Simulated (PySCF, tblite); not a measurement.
## Complex of Zn2+ and 5 × hydrogen fluoride

A gas-phase complex of Zn2+ and 5 × hydrogen fluoride; charge +2, singlet. The structure comes from a short search (6 tight-binding starts) and was relaxed by PBE0-D3(BJ)/def2-SVPD; another way of binding may lie lower. No frequency run checks that it is a minimum.

```csv
part,name,SMILES,atoms,charge,multiplicity
1,Zn2+,[Zn+2],1,+2,1
2,hydrogen fluoride,F,2–3,0,1
3,hydrogen fluoride,F,4–5,0,1
4,hydrogen fluoride,F,6–7,0,1
5,hydrogen fluoride,F,8–9,0,1
6,hydrogen fluoride,F,10–11,0,1
```

Coordinates in Å:
```
Zn1     0.211   -1.826    0.194
F2      2.175   -1.644    0.700
H3      2.764   -1.226    1.301
F4     -1.794   -2.028   -0.089
H5     -2.443   -2.415   -0.647
F6      0.419   -3.818   -0.072
H7      1.029   -4.531   -0.046
F8     -0.225   -0.843    1.908
H9     -0.961   -0.557    2.418
F10     0.357   -0.793   -1.530
H11     0.900   -0.333   -2.143
```

Contacts between parts, classed by geometry: Zn1···F10 2.014 Å (coordination); Zn1···F6 2.020 Å (coordination); Zn1···F8 2.024 Å (coordination); Zn1···F4 2.035 Å (coordination); Zn1···F2 2.037 Å (coordination).

Interaction energies are complex less parts, with the parts frozen as they stand in it; counterpoise-corrected, in kcal/mol (PySCF).

Question: Give the interaction energy at each level run.

Answer: 
```json
{"level": "wB97M-D3(BJ)/def2-SVPD", "interaction": "-224.17", "superposition error removed": "-9.08"}
{"level": "PBE0-D3(BJ)/def2-SVPD", "interaction": "-228.04", "superposition error removed": "-8.25"}
```

Question: What holds them together? Decompose the wB97M-D3(BJ)/def2-SVPD energy: frozen parts, their antisymmetrised product, then relaxation.

Answer: electrostatic -183.5, Pauli repulsion +69.9, orbital relaxation -115.9, dispersion correction -3.9 kcal/mol, which sum to the value before the counterpoise correction; the Pauli term holds the exchange-correlation of the frozen density too. Of the attraction, 61 % is electrostatic, 38 % is orbital relaxation, 1 % is dispersion correction.

The parts were also relaxed and run alone, at the levels used for the complex: shieldings by PBE0/pcSseg-1; core levels by delta-SCF with SCAN, pcX-2 on the ionised atom and pcseg-1 elsewhere, spin-free X2C.

Question: What does binding change?

Answer: 
```tsv
property	alone	in the complex	change
shielding of Zn1 (ppm)	2507.0	2047.6	-459.4
shielding of F10 (ppm)	410.5	429.6	+19.1
shielding of F6 (ppm)	410.5	427.3	+16.8
F6 1s core level (eV)	694.12	704.90	+10.78
F8 1s core level (eV)	694.12	704.92	+10.80
F10 1s core level (eV)	694.12	704.90	+10.78
```

Multiply charged ions in the gas phase bind far more strongly than in solution.

The 4 runs behind this took 2.3 min in all, one thread each of Arm Neoverse V2 on a shared host, launched as `OMP_NUM_THREADS=1 python cluster_run.py task.json out`.
